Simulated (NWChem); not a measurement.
Species: C$_{2}$H$_{6}$O$_{2}$Si; SMILES O=CCO[SiH3]

```xyz
11

O     -0.7863     2.3595     0.0000
C      0.3525     1.9933     0.0000
C      0.8017     0.5537     0.0000
O     -0.2712    -0.3189     0.0000
Si    -0.1578    -1.9832     0.0000
H      1.2114     2.7189     0.0000
H      1.4636     0.4267     0.8848
H      1.4636     0.4267    -0.8848
H     -1.5505    -2.4992     0.0000
H      0.5786    -2.4572     1.2138
H      0.5786    -2.4572    -1.2138
```
Atoms are numbered in this order, from 1.

Computed with NWChem. Coordinates come from a PBE0/def2-SVP optimisation.

Problem. Estimate the computed values for B3LYP/cc-pVTZ. Quantities: highest occupied level (eV); orbital gap (eV); dipole (D).

Solution. highest occupied level (eV): -7.32
orbital gap (eV): 6.36
dipole (D): 3.22
